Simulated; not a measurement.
Results of a calculation; reference values are marked as such.
Question: The mean radii <r> (bohr) of the occupied orbitals of an atom or ion are listed with their occupations. Level of theory: Dirac Kohn-Sham, LDA (Slater exchange, Perdew-Wang correlation), spin-unpolarised, spherical densities, finite nucleus; Fermi nuclear charge, rms radius of each element as measured or else 0.836 A^(1/3) + 0.57 fm (a radial shooting solver on a logarithmic mesh with Libxc functionals).

| orbital | occ. | <r> |
|---|---|---|
| 1s1/2 | 2 | 0.01125 |
| 2s1/2 | 2 | 0.04628 |
| 2p1/2 | 2 | 0.03663 |
| 2p3/2 | 4 | 0.04864 |
| 3s1/2 | 2 | 0.1215 |
| 3p1/2 | 2 | 0.1130 |
| 3p3/2 | 4 | 0.1345 |
| 3d3/2 | 4 | 0.1151 |
| 3d5/2 | 6 | 0.1211 |
| 4s1/2 | 2 | 0.2614 |
| 4p1/2 | 2 | 0.2576 |
| 4p3/2 | 4 | 0.2979 |
| 4d3/2 | 4 | 0.2905 |
| 4d5/2 | 6 | 0.3017 |
| 4f5/2 | 6 | 0.2827 |
| 4f7/2 | 8 | 0.2880 |
| 5s1/2 | 2 | 0.5257 |
| 5p1/2 | 2 | 0.5385 |
| 5p3/2 | 4 | 0.6221 |
| 5d3/2 | 4 | 0.6721 |
| 5d5/2 | 6 | 0.6995 |
| 6p1/2 | 2 | 1.218 |
| 6p3/2 | 4 | 1.443 |
| 5f5/2 | 6 | 0.8960 |
| 5f7/2 | 8 | 0.9190 |
| 7s1/2 | 2 | 2.539 |
| 6f5/2 | 2 | 4.191 |

Name the element and its charge. Open shells, if any, fill j = l - 1/2 first.

Answer: Z = 104, rutherfordium, charge +2: Rf2+ in [Xe] 4f14 5d10 5f14 6p6 7s2 6f2. The 1s radius gives Z: for a bare nucleus <r> = (2 gamma + 1)/(2Z) with gamma = sqrt(1 - (Z/c)^2), 0.01107 bohr for Z = 104, and screening makes it slightly larger (0.01125 here). The occupations add up to 102, and the charge is Z minus that.

Run time: the run behind this took 0.22 s (wall time) on one thread (processor not recorded).
